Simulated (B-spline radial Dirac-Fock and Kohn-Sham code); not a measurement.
# Md³⁺: non-radiative channels of the 2p1/2 vacancy

System: mendelevium as Md³⁺, [Rn] 5f10 6d2 (not the ground configuration).

The run's input, task.json:

```json
{"items": [{
  "Z": 101,
  "q": 3,
  "cfg": [[1, 0, 2], [2, 0, 2], [2, 1, 6], [3, 0, 2], [3, 1, 6], [3, 2, 10], [4, 0, 2], [4, 1, 6], [4, 2, 10], [4, 3, 14], [5, 0, 2], [5, 1, 6], [5, 2, 10], [5, 3, 10], [6, 0, 2], [6, 1, 6], [6, 2, 2]],
  "A": 258,
  "rrms": 5.8921,
  "do": ["binding", "quiet", "decay"],
  "holes": ["K", "L1", "L2", "L3", "M1", "M2", "M3", "M4", "M5", "N1", "N2", "N3", "N4", "N5", "N6", "N7"]
}]}
```

Run with: `python xray_run.py task.json out`

These are calculated numbers from a radial atomic solver; the model is independent-particle rates on relativistic LDA orbitals of the hole state (multipoles up to L = 3, Coulomb Auger matrix elements, transition energies from Dirac-Fock). Kinetic energies are configuration averages from the vacuum level; the two-hole energies are estimated from single-hole states.

```tsv
transition	kinetic energy (eV)	width (meV)	share (%)
L2-L3M3	332.4	213	3.7
L2-L3M4	978.4	1280	22.0
L2-L3M5	1265.8	274	4.7
L2-L3N2	4134.7	274	4.7
L2-L3N4	4858.9	268	4.6
L2-M1M2	12830.4	170	2.9
L2-M2M2	13241.9	166	2.9
L2-M2M3	14709.6	371	6.4
L2-M2M4	15380.6	157	2.7
L2-M2M5	15642.6	213	3.7
L2-M3M4	16825.5	174	3.0
L2-M4M4	17483.8	116	2.0
L2-M4M5	17757.2	462	7.9
L2-M2N3	18893.7	98.7	1.7
L2-M4N5	21399.8	112	1.9
L2-M5N4	21600.8	81.8	1.4
```

Coster-Kronig rates are the weakest part of this model and often come out 1.5 to 2.5 times too large. The listed channels hold 76 % of the non-radiative rate. Summed by principal shells, of 5.81 eV in all: LMM 32.8 %, LLM 30.4 %, LMN 15.1 %, LLN 12.1 %, LMO 3.5 %, LLO 2.7 %.
